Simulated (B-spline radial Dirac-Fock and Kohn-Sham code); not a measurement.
**f′ and f″ of Bh, 4 keV to 58.84 keV**

Calculated with a radial finite-basis atomic code, using the dispersion relation over Dirac-Hartree-Slater subshell photoionisation cross sections, with the Kissel-Pratt high-energy constant (isolated atom, no bound-bound lines or fine structure). The forward scattering factor is f₀ + f′ + i f″.

Edges near this range: L1 33858.2 eV, L2 32959.2 eV, L3 24494.4 eV, M1 8980.0 eV, M2 8538.0 eV, M3 6507.9 eV, M4 5802.9 eV, M5 5435.1 eV.

```tsv
hν (eV)	λ (Å)	f′ (e)	f″ (e)
4000	3.100	-18.793	16.842
4510.9	2.749	-20.364	14.328
4556	2.721	-20.567	14.136
5414.7	2.290	-34.479	11.157
6000	2.066	-24.027	29.229
6403.9	1.936	-19.820	26.306
6930.3	1.789	-14.011	27.271
8047.8	1.541	-9.186	21.599
8657	1.432	-8.633	20.355
9251.7	1.340	-7.186	19.186
10590	1.171	-5.396	15.712
12000	1.033	-4.745	13.031
13490	0.9191	?	?
15000	0.8266	-4.629	9.305
15050	0.8238	-4.634	9.258
15860	0.7817	-4.738	8.549
17479.3	0.7093	-5.043	7.370
18580	0.6673	-5.320	6.711
18850	0.6577	-5.397	6.564
22162.9	0.5594	-6.854	5.109
23590	0.5256	-8.393	4.636
24050	0.5155	-9.563	4.499
24209.8	0.5121	-10.306	4.452
30000	0.4133	-5.686	7.038
40000	0.3100	-3.094	7.578
48040	0.2581	-2.121	5.748
50580	0.2451	-1.992	5.311
58840	0.2107	-1.800	4.202
```

Question: What are f′ and f″ at 13490 eV?

Answer: f′ = -4.561 and f″ = 10.925 electrons. By the optical theorem f″ corresponds to a photoabsorption cross section 2 rₑ λ f″ = 56600 b.
